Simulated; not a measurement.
Born–Oppenheimer molecular dynamics of CH₄F₂GeO₂ (10 atoms, charge 0, multiplicity 1). It starts at the highest image of a converged band. Of that band: Neighbouring images differ by up to 2.5 eV, so the band resolves the path poorly. A vibrational analysis at the climbing image gives one clearly imaginary mode, 1404i cm⁻¹: a first-order saddle point.

Computed with an electronic-structure code, RKS B3LYP-D4/def2-SVP.

* ensemble: NVE (velocity Verlet)
* time step: 0.5 fs
* steps asked: 200
* starting velocities drawn for: 300 K
* seed: 11547

Frames 1 fs apart, positions in Å, forces in eV/Å.

Velocities at 55.0 fs (Å/ps):

```
O -9.59 -6.07 5.80
C -4.57 -0.02 6.77
F -0.17 11.41 0.64
O 0.06 -1.02 7.94
Ge 2.88 -0.61 -4.93
F -0.07 -1.83 8.24
H -16.31 -33.73 -2.76
H -14.56 8.39 -6.97
H -2.78 23.93 -31.30
H 36.45 -22.39 -69.45
```

```xyz
10
Properties=species:S:1:pos:R:3:forces:R:3 time_fs=55.0 energy_less_start_eV=-0.764 T=1037
O -1.125 0.388 2.171 2.43 0.14 -0.36
C -0.647 0.048 0.906 -0.58 -0.57 0.99
F -0.737 -1.300 0.734 0.21 -0.66 -0.01
O 0.712 0.400 0.753 -0.17 -0.54 -0.86
Ge 1.460 0.200 -1.736 0.43 1.08 -0.74
F -0.144 -0.458 -2.107 0.15 -0.45 0.31
H -2.059 0.227 2.168 -0.99 -0.11 -0.06
H -1.395 0.449 0.216 0.67 0.59 -1.08
H 2.354 -1.009 -0.970 -0.85 -0.02 0.16
H 1.271 -0.345 0.314 -1.30 0.53 1.65
10
Properties=species:S:1:pos:R:3:forces:R:3 time_fs=56.0 energy_less_start_eV=-0.563 T=845
O -1.134 0.382 2.177 1.55 0.03 -0.34
C -0.652 0.048 0.913 -0.74 -0.11 0.36
F -0.737 -1.289 0.734 0.11 -1.06 -0.05
O 0.712 0.399 0.761 0.55 -1.32 -1.44
Ge 1.463 0.199 -1.741 0.18 1.43 -0.99
F -0.144 -0.460 -2.098 0.18 -0.46 0.31
H -2.079 0.193 2.165 -0.12 0.05 -0.03
H -1.406 0.460 0.204 1.04 0.37 -0.61
H 2.347 -0.986 -1.000 -0.72 -0.29 0.43
H 1.300 -0.363 0.254 -2.03 1.36 2.36
10
Properties=species:S:1:pos:R:3:forces:R:3 time_fs=57.0 energy_less_start_eV=-0.401 T=690
O -1.142 0.376 2.183 0.62 -0.12 -0.36
C -0.657 0.048 0.920 -0.77 0.36 -0.21
F -0.737 -1.278 0.735 0.00 -1.43 -0.09
O 0.712 0.397 0.768 0.77 -1.52 -1.64
Ge 1.466 0.199 -1.746 -0.06 1.76 -1.22
F -0.144 -0.463 -2.090 0.20 -0.46 0.30
H -2.101 0.160 2.162 0.76 0.26 0.02
H -1.407 0.474 0.187 1.29 0.16 -0.16
H 2.333 -0.965 -1.026 -0.55 -0.57 0.66
H 1.310 -0.369 0.215 -2.26 1.57 2.71
10
Properties=species:S:1:pos:R:3:forces:R:3 time_fs=58.0 energy_less_start_eV=-0.368 T=658
O -1.149 0.369 2.188 0.04 -0.24 -0.42
C -0.663 0.048 0.927 -0.62 0.76 -0.66
F -0.737 -1.268 0.736 -0.12 -1.77 -0.13
O 0.713 0.394 0.773 0.71 -1.41 -1.58
Ge 1.469 0.199 -1.752 -0.24 2.01 -1.40
F -0.144 -0.465 -2.081 0.21 -0.45 0.29
H -2.115 0.129 2.159 1.26 0.41 0.09
H -1.396 0.491 0.168 1.36 0.00 0.20
H 2.315 -0.950 -1.046 -0.36 -0.83 0.80
H 1.298 -0.360 0.203 -2.24 1.51 2.81
10
Properties=species:S:1:pos:R:3:forces:R:3 time_fs=59.0 energy_less_start_eV=-0.493 T=778
O -1.157 0.363 2.193 -0.06 -0.24 -0.51
C -0.670 0.049 0.934 -0.28 1.08 -0.92
F -0.737 -1.259 0.736 -0.24 -2.06 -0.18
O 0.714 0.390 0.778 0.32 -0.93 -1.17
Ge 1.472 0.199 -1.757 -0.33 2.13 -1.50
F -0.144 -0.468 -2.072 0.20 -0.42 0.28
H -2.118 0.101 2.157 1.25 0.46 0.15
H -1.372 0.507 0.151 1.23 -0.09 0.44
H 2.292 -0.942 -1.058 -0.18 -1.02 0.85
H 1.266 -0.337 0.217 -1.91 1.10 2.56
10
Properties=species:S:1:pos:R:3:forces:R:3 time_fs=60.0 energy_less_start_eV=-0.686 T=960
O -1.165 0.357 2.197 0.32 -0.11 -0.61
C -0.677 0.050 0.940 0.22 1.30 -0.98
F -0.737 -1.251 0.736 -0.35 -2.28 -0.22
O 0.716 0.386 0.782 -0.72 0.37 -0.08
Ge 1.475 0.199 -1.763 -0.33 2.08 -1.48
F -0.143 -0.470 -2.063 0.18 -0.38 0.27
H -2.108 0.078 2.156 0.74 0.36 0.20
H -1.336 0.522 0.138 0.93 -0.10 0.52
H 2.268 -0.945 -1.063 -0.07 -1.09 0.80
H 1.215 -0.304 0.256 -0.93 -0.16 1.57
10
Properties=species:S:1:pos:R:3:forces:R:3 time_fs=61.0 energy_less_start_eV=-0.701 T=973
O -1.172 0.350 2.202 1.05 0.16 -0.69
C -0.683 0.052 0.945 0.84 1.39 -0.84
F -0.738 -1.244 0.737 -0.45 -2.41 -0.27
O 0.717 0.382 0.787 -2.67 3.11 2.01
Ge 1.478 0.200 -1.769 -0.27 1.86 -1.31
F -0.143 -0.473 -2.054 0.16 -0.32 0.26
H -2.092 0.059 2.157 -0.14 0.12 0.24
H -1.292 0.537 0.130 0.48 -0.02 0.44
H 2.244 -0.957 -1.059 -0.03 -1.01 0.69
H 1.157 -0.273 0.308 1.04 -2.89 -0.52
10
Properties=species:S:1:pos:R:3:forces:R:3 time_fs=62.0 energy_less_start_eV=-0.546 T=833
O -1.179 0.344 2.206 1.76 0.48 -0.74
C -0.689 0.056 0.950 1.44 1.37 -0.56
F -0.738 -1.238 0.737 -0.55 -2.46 -0.32
O 0.716 0.380 0.792 -4.24 5.84 3.81
Ge 1.480 0.201 -1.775 -0.19 1.53 -1.05
F -0.142 -0.477 -2.045 0.14 -0.25 0.23
H -2.078 0.040 2.161 -1.02 -0.16 0.25
H -1.242 0.551 0.126 -0.07 0.12 0.23
H 2.219 -0.980 -1.049 -0.06 -0.81 0.54
H 1.108 -0.271 0.356 2.78 -5.67 -2.40
10
Properties=species:S:1:pos:R:3:forces:R:3 time_fs=63.0 energy_less_start_eV=-0.720 T=995
O -1.185 0.338 2.209 1.94 0.66 -0.75
C -0.694 0.061 0.954 1.90 1.25 -0.24
F -0.739 -1.234 0.737 -0.65 -2.43 -0.37
O 0.713 0.381 0.799 -3.15 4.51 2.75
Ge 1.483 0.202 -1.781 -0.12 1.11 -0.72
F -0.142 -0.480 -2.036 0.13 -0.16 0.20
H -2.073 0.020 2.166 -1.35 -0.29 0.26
H -1.194 0.567 0.124 -0.62 0.27 -0.04
H 2.193 -1.010 -1.034 -0.13 -0.53 0.38
H 1.084 -0.319 0.383 2.03 -4.40 -1.47
10
Properties=species:S:1:pos:R:3:forces:R:3 time_fs=64.0 energy_less_start_eV=-0.950 T=1213
O -1.189 0.333 2.212 1.37 0.58 -0.72
C -0.697 0.067 0.958 2.16 1.10 -0.05
F -0.741 -1.231 0.737 -0.76 -2.34 -0.42
O 0.708 0.385 0.809 -0.97 0.66 0.58
Ge 1.486 0.203 -1.787 -0.08 0.67 -0.35
F -0.141 -0.483 -2.027 0.14 -0.06 0.14
H -2.080 -0.002 2.175 -0.90 -0.15 0.27
H -1.151 0.585 0.121 -1.05 0.35 -0.23
H 2.166 -1.045 -1.015 -0.19 -0.21 0.21
H 1.079 -0.408 0.396 0.29 -0.60 0.57
10
Properties=species:S:1:pos:R:3:forces:R:3 time_fs=65.0 energy_less_start_eV=-0.873 T=1142
O -1.193 0.327 2.215 0.41 0.34 -0.64
C -0.698 0.073 0.962 2.20 1.01 -0.09
F -0.742 -1.229 0.736 -0.85 -2.18 -0.47
O 0.703 0.389 0.818 0.33 -2.04 -0.55
Ge 1.489 0.205 -1.794 -0.10 0.21 0.02
F -0.140 -0.487 -2.017 0.16 0.05 0.08
H -2.096 -0.026 2.186 -0.01 0.16 0.24
H -1.119 0.606 0.117 -1.29 0.29 -0.20
H 2.137 -1.082 -0.994 -0.24 0.08 0.06
H 1.077 -0.504 0.414 -0.62 2.08 1.56
10
Properties=species:S:1:pos:R:3:forces:R:3 time_fs=66.0 energy_less_start_eV=-0.673 T=952
O -1.196 0.322 2.217 -0.40 0.11 -0.51
C -0.698 0.081 0.966 2.03 0.96 -0.33
F -0.744 -1.228 0.736 -0.90 -1.94 -0.52
O 0.697 0.392 0.828 0.87 -3.29 -0.83
Ge 1.491 0.206 -1.800 -0.13 -0.23 0.36
F -0.140 -0.490 -2.008 0.18 0.15 0.01
H -2.112 -0.049 2.199 0.78 0.45 0.18
H -1.098 0.630 0.111 -1.34 0.08 0.02
H 2.106 -1.118 -0.973 -0.24 0.35 -0.09
H 1.070 -0.581 0.446 -0.85 3.35 1.71
```

Of the whole run (100 fs, mean temperature of the second half 1039 K): The conserved energy stayed within 0.79 meV per atom of its start (net change 0.78 meV per atom), so the integration is sound. The system heated up, since it started high on the potential surface and ran downhill. A run of 0.1 ps of so small a system gives no equilibrium averages. The orbitals stay closed-shell, which can raise the energy where a bond breaks towards radicals; this wasn't checked here.

The run took 4.6 min on 2 threads of AMD EPYC 9R45 96-Core Processor (Zen 5) (shared host), peak memory 0.34 GiB.
